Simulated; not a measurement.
Sr3+, configuration [Ar] 3d10 4s2 4p4.5 5p0.5 (fractional occupations, a model configuration). Method: Dirac Kohn-Sham, PBE, spin-unpolarised, spherical densities, point nucleus; open shells fill j = l - 1/2 first; computed with a radial shooting solver on a logarithmic mesh with Libxc functionals.

Spin-orbit splittings of the eigenvalues, e(l+1/2) - e(l-1/2), with zeta = 2 splitting/(2l+1) and mean radii in bohr:

shell  occ.  splitting (eV)  zeta (eV)  <r> j=l-1/2  <r> j=l+1/2
2p        6           68.42      45.61       0.1475       0.1516
3p        6           10.50      7.002       0.4910       0.5014
3d       10           1.836     0.7345       0.4950       0.4986
4p      4.5           1.331     0.8876        1.455        1.482
4d        0          0.1344    0.05374        2.013        2.023
5p      0.5          0.2569     0.1713        3.546        3.592

Run time: the calculation behind this took 0.16 s of wall time on one thread (processor not recorded).
